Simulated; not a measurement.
Reactions of CH5GaS2 (`[CH3][GaH][S]S`).

Isolated molecules relaxed with PBE0-D4/def2-TZVP; ΔE leaves out vibrations. CCSD(T)/CBS is the MP2 limit (def2-TZVPP, def2-QZVPP) plus CCSD(T) − MP2 in def2-TZVPP, frozen cores. This one scheme is used for every species. DFT in def2-TZVPP. For Ga, Ge outer-core shells are correlated without core-valence functions, which leaves a few kJ/mol of doubt a bond. Scalar relativity is left out up to krypton. Each species was taken in one conformer, which may not be the lowest. Close contacts that the SMILES don't draw, and that count in the energies: O···Ga 2.20 Å in `[CH3][GaH][O]CO`.

| reaction | ωB97X-V (kJ/mol) |
| --- | --- |
| `[CH3][GaH][S]S` + CH₃OH → `C[O][GaH][CH3]` + `SS` | 28 |
| `[CH3][GaH][S]S` + `BC(=C)O` → `[BH2][GaH][CH3]` + `C=C(O)SS` | 163 |
| `[CH3][GaH][S]S` + `OCO` → `[CH3][GaH][O]CO` + `SS` | 18 |
| `[CH3][GaH][S]S` + HCl → `[CH3][GaH][Cl]` + `SS` | -40 |
| `[CH3][GaH][S]S` + `FCOC(F)[SiH3]` → `[CH3][GaH][O]CF` + `FC([SiH3])SS` | 1 |
| `[CH3][GaH][S]S` + `C#C` → `C#[C][GaH][CH3]` + `SS` | 54 |
| `[CH3][GaH][S]S` + `C[CH2][GeH3]` → `C[CH2][GaH][CH3]` + `S[S][GeH3]` | 57 |
| `[CH3][GaH][S]S` + CH₃NH₂ → `C[NH][GaH][CH3]` + `SS` | 45 |

(1) Give the CCSD(T)/CBS values in the same order. (An estimate is asked.)

Largest T1 diagnostic: 0.014, for `C[O][GaH][CH3]`.

Results:

(1) The calculation gave: 34, 170, 24, -32, 0, 58, 60, 45 kJ/mol.

Wall-clock times of runs on species here (2 to 13 atoms): PBE0-D4/def2-TZVPP single point (21 runs), 0.2 to 15 s each on 2 to 4 threads; CCSD(T)/def2-TZVPP single point (21 runs), 0.25 s to 8.3 min each on 2 to 4 threads, plus one NVIDIA H100 GPU for one of the runs. They ran on various AMD EPYC, Arm Neoverse and Intel Xeon processors (where recorded). Some hosts and some GPUs were shared, and the program was a development build.
